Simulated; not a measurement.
Reactions of C₂H₇AlO (`CC[O][AlH2]`).

Gas-phase electronic energies from the program, PBE0-D4/def2-TZVP geometries. CBS: MP2 limit from def2 TZ/QZ plus the TZ coupled-cluster correction, frozen cores. This one scheme is used for every species, atoms too. Open shells (•) are unrestricted, without spin–orbit coupling. Spin–orbit coupling would lower the free atoms: a little for Al, C, O. def2 core potentials past Kr. For Br, Ge, I outer-core shells are correlated without core-valence functions, so the limit isn't a true one: a few kJ/mol of doubt a bond, and 10 to 20 or more in all where bonds break to atoms. Scalar relativity is left out up to krypton. One conformer a species, not always the lowest. Close contacts that the SMILES don't draw, and that count in the energies: S···Al 2.54 Å in `[AlH2][O]CS`; S···Al 2.50 Å in `[AlH2][O]CS[SiH3]`; Al···F 2.01 Å in `CB(F)[NH][AlH2]`.

```
                                                                     reaction  MP2/CBS(def2) (eV)  CCSD(T)/CBS(def2) (eV)
                        `CC[O][AlH2]` + `N=C=CO` → `N=C=C[O][AlH2]` + ethanol               -0.05                   -0.05
                    `CC[O][AlH2]` + `O[SiH2]S` → `[AlH2][O][SiH2]S` + ethanol               -0.25                   -0.25
          `CC[O][AlH2]` + `Br[Si]1(I)C=N1` → `CC[O][AlH][I]` + `Br[SiH]1C=N1`               -0.86                   -0.89
`CC[O][AlH2]` + `Cl[SiH2][NH][GeH3]` → `CC[N]([GeH3])[SiH2]Cl` + `[OH][AlH2]`               -0.26                   -0.20
               `CC[O][AlH2]` + tert-butylamine → `CCNC(C)(C)C` + `[OH][AlH2]`               -0.17                   -0.12
                                       `CC[O][AlH2]` → Al• + 2 C• + 7 H• + O•               41.41                   41.00
                                    `CC[O][AlH2]` + H₂S → `[AlH2][O]CS` + CH₄               -0.19                   -0.16
                        `CC[O][AlH2]` + `[SiH3]S` → `[AlH2][O]CS[SiH3]` + CH₄               -0.24                   -0.19
                                      `CC[O][AlH2]` → `[OH][AlH2]` + ethylene                0.65                    0.61
                       `CC[O][AlH2]` + `CB(N)F` → `CB(F)[NH][AlH2]` + ethanol                0.47                    0.45
```

Largest T1 diagnostic: 0.018, for Al•.

Wall-clock times of runs on species here (3 to 22 atoms): PBE0-D4/def2-TZVP relaxation (22 runs), 0.6 to 98 s each on 2 to 4 threads, plus one NVIDIA H100 GPU for 2 of the runs; PBE0-D4/def2-TZVP vibrational analysis (19 runs), 1.7 s to 5.1 min each on 2 to 4 threads, plus one NVIDIA H100 GPU for one of the runs. They ran on various AMD EPYC, Arm Neoverse and Intel Xeon processors (where recorded). Some hosts and some GPUs were shared, and the program was a development build.
